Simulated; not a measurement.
PBE against B3LYP (VWN5) for [TiF4]+, multiplicity 2. Each level is taken at its own relaxed geometries (where no basis is named, def2-TZVP; DFT functionals carry a dispersion term only where D3 is named).

The structure compared is the lowest at B3LYP (VWN5) among those that both levels reach and that pass the checks made (modes over 15 cm⁻¹, clear bonding, no singlet with degenerate open orbitals and, where defined, T1 under 0.022 for singlets or 0.03 for open shells and <S²> within 0.1 of the pure value). Its geometry at B3LYP (VWN5):

```xyz
5

Ti    -0.2519     0.0153     0.0106
F      1.3094     0.5928    -0.8220
F      1.2931    -0.7497     0.7120
F     -1.2792    -0.9961    -0.8852
F     -1.0715     1.1378     0.9847
```
Charge +1, spin multiplicity 2.

```tsv
quantity	PBE	B3LYP (VWN5)	PBE − B3LYP (VWN5)
shortest F–Ti bond (Å)	1.707	1.697	+0.010
longest F–Ti bond (Å)	1.868	1.861	+0.007
highest mode (cm⁻¹)	867	903	-36
harmonic zero-point energy (kcal/mol)	5.11	5.26	-0.15
```

The ab initio and DFT runs are unrestricted. Only some starts were tried; other isomers or loose complexes may lie lower. Modes are matched by rank, not by symmetry. 

B3LYP (VWN5) is itself an approximate functional, so these are differences between two approximations. Differences are taken before rounding.
Like structures have the same bonds, angles within 12° and torsions within 30°; open shells and d-metal species must also agree within 0.045 Å and 12 % in the top mode, and such a diatomic may not be both longer by over 0.015 Å and stiffer by over 3 % at one level, to screen out the grossest mismatches of electronic state.
The multiplicity was held at 2; other spin states were not compared, and one may lie lower.
Bonds are judged by distance (1.2 times the sum of covalent radii, 1.32 for bridging hydrogen, 1.5 where pieces are held stiffly; atoms across a flat four-ring of two O, N, S or halogen bridges, and doubly bridged s-block atoms, are not joined).
